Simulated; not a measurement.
Reactions of FH6NOSiSn (`[NH2][SnH]([F])[O][SiH3]`).

Program: an electronic-structure code. Geometries: PBE0-D4/def2-TZVP. ΔE: electronic, gas phase. CCSD(T)/CBS adds triple-zeta CCSD(T) − MP2 to the extrapolated MP2 energy (def2 sets, frozen cores). This one scheme is used for every species. DFT in def2-TZVPP. Elements past krypton have def2 core potentials. For Se, Sn outer-core shells are correlated without core-valence functions, which leaves a few kJ/mol of doubt a bond. Scalar relativity is left out up to krypton. Each species was taken in one conformer, which may not be the lowest.

```json
{"reaction": "`[NH2][SnH]([F])[O][SiH3]` + H₂ → `[NH2][SnH2][F]` + `O[SiH3]`", "CCSD(T)/CBS(def2) (kJ/mol)": "33"}
{"reaction": "`[NH2][SnH]([F])[O][SiH3]` + H₂O → `[NH2][SnH]([OH])[F]` + `O[SiH3]`", "CCSD(T)/CBS(def2) (kJ/mol)": "22"}
{"reaction": "`[NH2][SnH]([F])[O][SiH3]` + `BOCO` → `BOCO[SiH3]` + `[NH2][SnH]([OH])[F]`", "CCSD(T)/CBS(def2) (kJ/mol)": "21"}
{"reaction": "`[NH2][SnH]([F])[O][SiH3]` + `[SiH3]C[SeH]` → `[SiH3]C[Se][SiH3]` + `[NH2][SnH]([OH])[F]`", "CCSD(T)/CBS(def2) (kJ/mol)": "44"}
{"reaction": "`[NH2][SnH]([F])[O][SiH3]` → `[NH2][Sn][F]` + `O[SiH3]`", "CCSD(T)/CBS(def2) (kJ/mol)": "7"}
{"reaction": "`[NH2][SnH]([F])[O][SiH3]` + CH₄ → `[CH3][SnH]([NH2])[F]` + `O[SiH3]`", "CCSD(T)/CBS(def2) (kJ/mol)": "65"}
{"reaction": "`[NH2][SnH]([F])[O][SiH3]` + H–F → `[F][SnH]([F])[O][SiH3]` + NH₃", "CCSD(T)/CBS(def2) (kJ/mol)": "?"}
{"reaction": "`[NH2][SnH]([F])[O][SiH3]` → `N[SiH](F)[O][SnH3]`", "CCSD(T)/CBS(def2) (kJ/mol)": "?"}
{"reaction": "`[NH2][SnH]([F])[O][SiH3]` + CH₃OH → `C[O][SnH]([F])[O][SiH3]` + NH₃", "CCSD(T)/CBS(def2) (kJ/mol)": "?"}
{"reaction": "`[NH2][SnH]([F])[O][SiH3]` → `[NH2][SnH]([OH])[F]` + `[SiH2]`", "CCSD(T)/CBS(def2) (kJ/mol)": "339"}
```

Task: Fill in the missing values. (Best estimate.)

Result: The calculation gave: `[NH2][SnH]([F])[O][SiH3]` + H–F → `[F][SnH]([F])[O][SiH3]` + NH₃: -45.3 kJ/mol; `[NH2][SnH]([F])[O][SiH3]` → `N[SiH](F)[O][SnH3]`: -158.1 kJ/mol; `[NH2][SnH]([F])[O][SiH3]` + CH₃OH → `C[O][SnH]([F])[O][SiH3]` + NH₃: -23.0 kJ/mol.

Largest T1 diagnostic: 0.017, for `[NH2][Sn][F]`.

Wall times of runs on species here (2 to 13 atoms): PBE0-D4/def2-TZVPP single point (20 runs), 0.05 to 6 s each on 2 to 4 threads, plus one NVIDIA H100 GPU for one of the runs; CCSD(T)/def2-TZVPP single point (20 runs), 0.1 s to 3.4 min each on 2 to 4 threads, plus one NVIDIA H100 GPU for 4 of the runs; PBE0-D4/def2-TZVP relaxation (20 runs), 0.15 s to 2.7 min each on 2 to 4 threads, plus one NVIDIA H100 GPU for 3 of the runs; PBE0-D4/def2-TZVP vibrational analysis (15 runs), 0.15 s to 3.2 min each on 2 to 4 threads. They ran on various AMD EPYC, Arm Neoverse and Intel Xeon processors (where recorded). Some hosts and some GPUs were shared with other jobs. The program was a development build.
